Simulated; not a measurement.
Mn(nacnacMe)2 (C14H26MnN4), relaxed as a quartet with UKS PBE-D4/def2-SVP, starting from the PBE-D4/def2-SVP geometry of the neutral sextet. Force threshold 0.03 eV/Å.

Single mean-field runs in def2-SVP are fitted with def2-universal-jkfit. The charge 0 quartet is spin-contaminated (final ⟨S²⟩ up to 3.89, 3.75 for a pure state). At PBE0-D4/def2-TZVP a sextet of charge 0 lies 0.95 eV below the quartet, each at its own geometry.

Start:

```xyz
45

Mn    0.009    0.013    0.004
N    -0.722    1.204   -1.513
C    -1.820    2.097   -1.182
C    -0.237    1.185   -2.761
C    -0.848    2.100   -3.805
C     0.832    0.356   -3.192
C     1.611   -0.591   -2.475
C     2.691   -1.312   -3.259
N     1.447   -0.876   -1.177
C     2.304   -1.865   -0.545
H    -1.569    3.173   -1.336
H    -2.085    1.973   -0.112
H    -2.743    1.894   -1.775
H    -1.932    1.893   -3.935
H    -0.770    3.165   -3.501
H    -0.355    1.984   -4.786
H     1.102    0.466   -4.251
H     2.716   -0.983   -4.314
H     2.533   -2.411   -3.242
H     3.695   -1.135   -2.817
H     3.385   -1.590   -0.575
H     2.217   -2.878   -1.005
H     2.022   -1.967    0.523
N    -1.309   -1.254    0.959
C    -2.045   -2.192    0.127
C    -1.504   -1.250    2.283
C    -2.492   -2.228    2.888
C    -0.839   -0.379    3.188
C     0.126    0.635    2.949
C     0.629    1.390    4.164
N     0.601    0.957    1.739
C     1.584    2.020    1.612
H    -1.844   -3.258    0.387
H    -1.750   -2.053   -0.933
H    -3.150   -2.050    0.182
H    -3.509   -2.087    2.463
H    -2.205   -3.278    2.665
H    -2.558   -2.115    3.985
H    -1.117   -0.511    4.242
H     0.164    1.018    5.095
H     0.413    2.477    4.080
H     1.731    1.299    4.266
H     2.531    1.807    2.162
H     1.212    3.005    1.982
H     1.848    2.150    0.543
```

Task: Estimate the energy that the relaxation releases and the steps that it takes.

Result: 79.9 kJ/mol, in 10 steps; 51 s on 2 threads of AMD EPYC 7R13 on a shared host and a share (18 GiB) of an NVIDIA H100 80GB HBM3. No frequencies were taken in this run, so the end may be a saddle point.

Task: Does the start keep its bonding and symmetry?

Result: By distances, no bond broke or formed. The bond that changes most is Mn1–N24, from 2.06 to 1.94 Å (atoms count from 1). Point group C2 at the start, D2 at the end, both within 0.05 Å.

Task: Predict the relaxed structure.

Result: 
Cartesian coordinates in Å:
```
Mn 0.0002 0.0019 0.0003
N -0.4423 1.3467 -1.3278
C -1.3489 2.3917 -0.8728
C 0.0194 1.3863 -2.5967
C -0.3621 2.5459 -3.4909
C 0.8277 0.3664 -3.1463
C 1.3227 -0.7915 -2.5063
C 2.1572 -1.7512 -3.3263
N 1.1059 -1.0508 -1.1984
C 1.7343 -2.2180 -0.5952
H -0.8747 3.4006 -0.8522
H -1.6847 2.1614 0.1567
H -2.2558 2.4692 -1.5124
H -1.4614 2.6027 -3.6445
H -0.0575 3.5211 -3.0547
H 0.1137 2.4538 -4.4841
H 1.1057 0.4889 -4.2021
H 2.2201 -1.4217 -4.3793
H 1.7356 -2.7790 -3.3140
H 3.1937 -1.8346 -2.9338
H 2.8407 -2.2067 -0.7114
H 1.3690 -3.1797 -1.0249
H 1.5124 -2.2330 0.4894
N -0.9606 -1.3911 0.9511
C -1.4536 -2.4805 0.1198
C -1.1921 -1.4248 2.2817
C -1.8985 -2.6200 2.8835
C -0.8291 -0.3679 3.1458
C -0.1519 0.8284 2.8208
C 0.1014 1.8228 3.9328
N 0.2974 1.0968 1.5754
C 1.0709 2.3098 1.3492
H -0.9721 -3.4586 0.3536
H -1.2442 -2.2528 -0.9432
H -2.5521 -2.6235 0.2225
H -2.9223 -2.7447 2.4693
H -1.3591 -3.5678 2.6721
H -1.9879 -2.5167 3.9802
H -1.1076 -0.4919 4.2012
H -0.3498 1.4797 4.8816
H -0.3195 2.8232 3.6959
H 1.1881 1.9754 4.1088
H 1.9699 2.3630 2.0023
H 0.4823 3.2404 1.5247
H 1.4195 2.3304 0.2986
```
Bond lengths: 8 × C–C 1.41 to 1.51 Å; 8 × C–N 1.35 to 1.46 Å; 4 × Mn–N 1.94 Å; 26 × C–H 1.10 to 1.11 Å.
